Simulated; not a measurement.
Ionisation ladder of titanium, from Ti to Ti3+. Each ion is in the ground configuration listed by NIST, and IE = E(next ion) - E(this ion). Method: Dirac Kohn-Sham, PBEsol, spin-unpolarised, spherical densities, finite nucleus; open shells are shared between the two j in proportion to 2j + 1; Fermi nuclear charge, rms radius 3.5921 fm; computed with a radial shooting solver on a logarithmic mesh with Libxc functionals.

| species | configuration | E (hartree) | IE, Delta-SCF (eV) | -e(HOMO) (eV) | HOMO | IE, NIST (eV) | kind | error (eV) |
|---|---|---|---|---|---|---|---|---|
| Ti | [Ar] 3d2 4s2 | -852.60592 | 7.359 | 4.258 | 3d5/2 | 6.828 | exp. | +0.531 |
| Ti+ | [Ar] 3d2 4s1 | -852.33547 | 13.471 | 10.350 | 4s1/2 | 13.576 | exp. | -0.104 |
| Ti2+ | [Ar] 3d2 | -851.84041 | 26.896 | 19.603 | 3d5/2 | 27.492 | exp. | -0.596 |
| Ti3+ | [Ar] 3d1 | -850.85201 | 43.243 | 34.619 | 3d5/2 | 43.267 | exp. | -0.024 |

Reference values: NIST Atomic Spectra Database (measured). The ionisation energy per charge of the ion left behind rises most, in proportion, at Ti2+ ([Ar] 3d2), from 6.736 to 8.965 eV. Against the entries that are not theoretical the mean signed error is +1.2 % and the largest +7.8 %. Spin polarisation and multiplet splitting are left out, so open shells lie too high by an amount that depends on their filling.

Beside tabulated values, note that spin-unpolarised runs miss the spin-polarisation part of the exchange energy of open shells.

Cost: 5 timed runs behind this took 0.06 to 4 s of wall time each (median 0.1 s), on one thread (processor not recorded).
